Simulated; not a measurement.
Reactions of C3H8Cl2OSn, SMILES `CC[O][Sn]([CH3])([Cl])[Cl]`.

Isolated molecules relaxed with PBE0-D4/def2-TZVP; ΔE leaves out vibrations. CBS: MP2 limit from def2 TZ/QZ plus the TZ coupled-cluster correction, frozen cores. This one scheme is used for every species, atoms too. Open shells (•) are unrestricted, without spin–orbit coupling. Spin–orbit coupling would lower the free atoms: a little for C, Cl, O; strongly for Sn. def2 core potentials past Kr. For Sn outer-core shells are correlated without core-valence functions, so the limit isn't a true one: a few kJ/mol of doubt a bond, and 10 to 20 or more in all where bonds break to atoms. One conformer a species, not always the lowest.

Problem. Order these by ΔE at CCSD(T)/CBS, lowest first. (Best estimate.)
A. `CC[O][Sn]([CH3])([Cl])[Cl]` → 3 C• + 2 Cl• + 8 H• + O• + Sn•
B. `CC[O][Sn]([CH3])([Cl])[Cl]` → `[Cl][Sn][Cl]` + `CCOC`
C. `CC[O][Sn]([CH3])([Cl])[Cl]` + CH₄ → `[CH3][Sn]([CH3])([Cl])[Cl]` + `CCO`
D. `CC[O][Sn]([CH3])([Cl])[Cl]` + H₂O → `[CH3][Sn]([OH])([Cl])[Cl]` + `CCO`
E. `CC[O][Sn]([CH3])([Cl])[Cl]` + `OC(F)(F)F` → `CCOC(F)(F)F` + `[CH3][Sn]([OH])([Cl])[Cl]`
F. `CC[O][Sn]([CH3])([Cl])[Cl]` + HCl → `[CH3][Sn]([Cl])([Cl])[Cl]` + `CCO`
G. `CC[O][Sn]([CH3])([Cl])[Cl]` → `[CH3][Sn]([OH])([Cl])[Cl]` + `C=C`

Solution. F (-53.5 kJ/mol), E (-11.4 kJ/mol), D (+8.4 kJ/mol), C (+42.5 kJ/mol), G (+66.2 kJ/mol), B (+83.1 kJ/mol), A (+5464.5 kJ/mol).

Largest T1 diagnostic: 0.014, for `[Cl][Sn][Cl]`.

Wall times of runs on species here (2 to 15 atoms): PBE0-D4/def2-TZVP relaxation (13 runs), 0.65 to 50 s each on 2 to 4 threads, plus one NVIDIA H100 GPU for 3 of the runs; PBE0-D4/def2-TZVP vibrational analysis (13 runs), 0.8 s to 5.2 min each on 2 to 4 threads, plus one NVIDIA H100 GPU for 3 of the runs. They ran on AMD EPYC 7R13 or Intel Xeon Platinum 8488C (where recorded). Some hosts and some GPUs were shared, and the program was a development build.
